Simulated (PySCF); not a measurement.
Spectrum to structure. Method used: PySCF, TDDFT PBE0/def2-SVPD, vertical, gas phase, core orbitals frozen in the response. Geometries: GFN2-xTB, one conformer each.

```csv
state,λ (nm),f
S1,141.2,0.030
S2,138.6,0.0099
S3,138.1,0.0048
S4,134.6,0.0012
S5,133.8,0.390
S6,132.3,0.042
```

**Question.** Which structure fits?
A. `CCC/C(F)=C(/C)F`
B. `CC#C[SiH2]C/C=C/Cl`
C. `FC(F)(C(F)(C[SiH3])F)F`

**Answer.** C. Its S1, at 8.78 eV, is the highest among the candidates; the nearest of the others has S1 at 6.39 eV. S1 is HOMO→LUMO (96%). Löwdin shares by element: HOMO carbon 48%, silicon 23% (atoms not listed hold the other 29%); LUMO silicon 33%, hydrogen 16% or more, carbon 13% or more (atoms not listed hold the other 37%). At the same level the other candidates give, for their lowest levels:
- `CC#C[SiH2]C/C=C/Cl`: 212 nm (f 0.052); 209 nm (f 0.134); 205 nm (f 0.054); 199 nm (f 0.029); 198 nm (f 0.037); T1 3.96 eV; HOMO -6.85, LUMO -0.20 eV
- `CCC/C(F)=C(/C)F`: 194 nm (f 0.016); 179 nm (f 0.244); 178 nm (f 0.012); 167 nm (f 0.089); 166 nm (f 0.135); T1 4.33 eV; HOMO -6.87, LUMO 0.50 eV

Shape of the structure used: `[F:1][C:2]([F:3])([F:4])[C:5]([F:6])([F:7])[CH2:8][SiH3:9]`: F1–C2–C5–F6 -177°, C2–C5–C8–Si9 180°.
Triplets come from the Tamm–Dancoff approximation.

Run times: 3 timed runs behind this (TDDFT PBE0/def2-SVPD; inputs of 14 to 18 atoms) took 61 s to 2.5 min of wall time each, on one thread of Arm Neoverse V1 or Intel Xeon at 2.5 GHz (where recorded). Some hosts were shared, so the times are rough.
